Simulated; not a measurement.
A CCSD(T) single point on C$_{2}$H$_{6}$AlGaO, SMILES `C[C](=O)[AlH][GaH2]`.

```yaml
crystal:
  periodic: [false, false, false]
  atoms:
    - {symbol: C, position_ang: [-1.114067, 0.213869, 1.628163]}
    - {symbol: C, position_ang: [-0.294151, 0.063855, 0.397220]}
    - {symbol: O, position_ang: [0.809977, -0.496826, 0.485025]}
    - {symbol: Al, position_ang: [-0.438140, 0.547429, -1.614331]}
    - {symbol: Ga, position_ang: [1.787510, -0.577918, -1.472927]}
    - {symbol: H, position_ang: [-1.328775, 1.276357, 1.783944]}
    - {symbol: H, position_ang: [-0.624895, -0.207990, 2.508277]}
    - {symbol: H, position_ang: [-2.086384, -0.263478, 1.466935]}
    - {symbol: H, position_ang: [-1.719523, 1.300765, -2.204223]}
    - {symbol: H, position_ang: [3.095233, 0.270560, -1.244382]}
    - {symbol: H, position_ang: [1.913215, -2.126624, -1.733722]}
basis:
  gaussian: {orbitals: def2-SVP}
correlation: {method: ccsd_t}
```

```sh
$ dft run in.yaml --threads 4 --pin off --events-out ev --progress --plain --max-ram 10444MiB
```

Log, shortened:

```
Functional definition: HF
1215 factors; integrals over basis functions are off by at most 1.5e-3 eV
mean field evaluation 1: about -63094.1942 eV, gradient 3.2e1 eV
mean field evaluation 2: about -63094.2000 eV, gradient 3.2e1 eV
mean field evaluation 4: about -63097.1672 eV, gradient 4.8e0 eV
mean field evaluation 8: about -63097.2555 eV, gradient 1.6e-1 eV
mean field evaluation 16: about -63097.2414 eV, gradient 1.3e0 eV
mean field evaluation 32: about -63089.0468 eV, gradient 2.0e-1 eV
mean field -63097.25561559 eV, -2318.7813750170 hartree, gradient 2.1e-6 eV, S^2 0.000000; 1 other end points of the search recorded, 0 dependent functions left out
17 core orbitals not correlated: weight in the atoms' cores, before any rotation towards them, 1.000 or more for the frozen orbitals, at most 0.000 for the correlated occupied ones
reference -63097.25561559 eV, -2318.7813750170 hartree; 18, 18 occupied and 87, 87 virtual orbitals, 1215 factors
second order -19.80648446 eV of doubles, -0.00000000 eV of singles
cycle   1  -19.93341337 eV  change   -1.3e-1 eV  update   1.4e-1
cycle   2  -20.68168115 eV  change   -7.5e-1 eV  update   4.4e-2
cycle   3  -20.86403349 eV  change   -1.8e-1 eV  update   2.4e-2
cycle   4  -20.84816686 eV  change    1.6e-2 eV  update   6.2e-3
cycle   5  -20.84773980 eV  change    4.3e-4 eV  update   2.9e-3
cycle   6  -20.84875641 eV  change   -1.0e-3 eV  update   8.6e-4
cycle   7  -20.84826608 eV  change    4.9e-4 eV  update   3.3e-4
cycle   8  -20.84823527 eV  change    3.1e-5 eV  update   1.2e-4
cycle   9  -20.84828727 eV  change   -5.2e-5 eV  update   4.6e-5
cycle  10  -20.84828303 eV  change    4.2e-6 eV  update   1.7e-5
perturbative correction -0.71595529 eV, -0.0263108715 hartree
Total energy: -63118.81985391 eV, -2319.5738461585 hartree
```

Run time 9 s (4 threads of an Arm Neoverse V2 on a shared host); peak host memory 0.66 GiB.

The correlation energy is -21.564 eV, 3.3 % of it from (T); the T1 diagnostic reads 0.0157.
